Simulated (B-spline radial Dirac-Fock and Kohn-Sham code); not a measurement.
## Kohn-Sham estimates against Dirac-Fock for the levels of Hs⁶⁶⁺

System: hassium as Hs⁶⁶⁺ in the configuration [Kr] 4d6 (predicted ground configuration).

The density-functional columns are spherical, spin-unpolarised Dirac-Kohn-Sham results without Breit or QED terms: −ε is minus the orbital energy of the initial state and ΔSCF the difference of two total energies. The reference in the last column comes from ΔSCF Dirac-Fock with Breit, self-energy and vacuum polarisation, finite nucleus, configuration average. All numbers are from a radial finite-basis atomic code, in eV; a selection of levels is shown. The Kohn-Sham columns are given as differences from the reference. For the 1s level of heavy atoms much of the gap between ΔSCF and the reference is the Breit and QED part, -1321.7 eV here; for other levels the error of the functional can be larger.

```csv
level,LDA −ε − DF,LDA ΔSCF − DF,Dirac-Fock
1s,+272.8,+1348.7,177080.7
2s,-209.0,+36.5,38795.8
2p1/2,-90.3,+229.1,37743.8
2p3/2,-194.8,+32.5,29017.2
3s,-158.6,-61.8,13202.2
3p1/2,-121.0,-16.6,12725.6
3p3/2,-126.1,-38.7,10562.6
3d3/2,-94.4,+7.5,9858.4
3d5/2,-99.8,-2.9,9472.4
4s,-72.2,-22.1,6103.0
4p1/2,-48.5,+3.0,5876.2
4p3/2,-54.4,-9.1,5154.8
4d,-40.0,+6.7,4756.3
```

Values without a named source are computed, but for edge energies of neutral atoms, which are taken from tables.
